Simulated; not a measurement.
`[OH][SnH]([OH])[Br]` + `C[O][Mo](=[NH])(=[NH])[NH2]` → `C[O][SnH]([OH])[Br]` + `[NH]=[Mo](=[NH])([NH2])[OH]`  (redistribution)

Computed with an electronic-structure code on PBE0-D4/def2-TZVP structures; ΔE is electronic, products minus reactants. CCSD(T)/CBS is the MP2 limit (def2-TZVPP, def2-QZVPP) plus CCSD(T) − MP2 in def2-TZVPP, frozen cores. Elements past krypton have def2 core potentials. For Br, Mo, Sn outer-core shells are correlated without core-valence functions, which leaves a few kJ/mol of doubt a bond. Scalar relativity is left out up to krypton. One conformer a species, not always the lowest.

`[OH][SnH]([OH])[Br]`:

Cartesian coordinates in Å:
```
O -0.598 0.081 -1.565
Sn -0.085 -0.468 0.233
O -0.620 0.953 1.444
Br 2.382 -0.642 0.176
H 0.155 0.139 -2.159
H -0.830 -1.893 0.753
H -0.404 1.830 1.118
```

`C[O][Mo](=[NH])(=[NH])[NH2]`:

Z-matrix (Å, degrees):
```
C
Mo 1 2.960
O 1 1.402 2 30.2
H 1 1.096 2 88.5 3 -140.6
H 1 1.096 2 102.2 3 110.8
H 1 1.094 2 137.2 3 -24.0
N 2 1.731 1 127.9 3 25.9
N 2 1.732 1 90.5 3 147.2
N 2 1.941 1 107.5 3 -105.1
H 7 1.010 2 154.9 1 113.0
H 8 1.011 2 154.7 1 -132.0
H 9 1.008 2 123.0 1 120.5
H 9 1.008 2 122.9 1 -79.6
```

`C[O][SnH]([OH])[Br]`:

Z-matrix (Å, degrees):
```
C
O 1 1.410
H 1 1.093 2 107.7
H 1 1.097 2 112.1 3 118.7
H 1 1.096 2 112.4 3 -119.0
Sn 2 1.947 1 122.5 3 170.7
Br 6 2.474 2 106.1 1 -41.3
O 6 1.939 2 104.2 1 -158.2
H 6 1.694 2 115.7 1 82.6
H 8 0.961 6 112.7 2 43.5
```

`[NH]=[Mo](=[NH])([NH2])[OH]`:

Z-matrix (Å, degrees):
```
Mo
N 1 1.728
N 1 1.938 2 107.2
N 1 1.730 2 113.5 3 -117.6
O 1 1.902 2 107.8 3 121.0
H 2 1.010 1 156.4 3 118.0
H 3 1.008 1 122.9 2 20.1
H 3 1.008 1 123.1 2 -140.3
H 4 1.011 1 153.9 2 0.1
H 5 0.960 1 118.0 2 144.2
```

```tsv
species	HF/def2-TZVPP energy (Eh)
`[OH][SnH]([OH])[Br]`	-2937.39583
`C[O][Mo](=[NH])(=[NH])[NH2]`	-347.80607
`C[O][SnH]([OH])[Br]`	-2976.42489
`[NH]=[Mo](=[NH])([NH2])[OH]`	-308.77384
```

(1) Work out ΔE.

Largest T1 diagnostic among the species: 0.022, so the coupled-cluster value is less sure than usual.

## Answers

(1) ΔE = (-2976.42489) + (-308.77384) − (-2937.39583) − (-347.80607) = 0.00317 Eh = +8.3 kJ/mol. CCSD(T)/CBS gives +8.8 kJ/mol.

Wall times of runs on species here (7 to 13 atoms): PBE0-D4/def2-TZVPP single point (4 runs), 2.4 to 7 s each on 2 to 4 threads, plus one NVIDIA H100 GPU for one of the runs; MP2/def2-QZVPP single point (4 runs), 4.1 to 23 s each on 2 to 4 threads, plus one NVIDIA H100 GPU for 3 of the runs; PBE0-D4/def2-TZVP relaxation (4 runs), 32 s to 2.5 min each on 2 to 4 threads, plus one NVIDIA H100 GPU for 3 of the runs; PBE0-D4/def2-TZVP vibrational analysis (2 runs), 82 s to 2.4 min each on 2 to 4 threads, plus one NVIDIA H100 GPU for one of the runs. They ran on AMD EPYC 7R13 or Arm Neoverse V1. The hosts and some GPUs were shared, and the program was a development build.
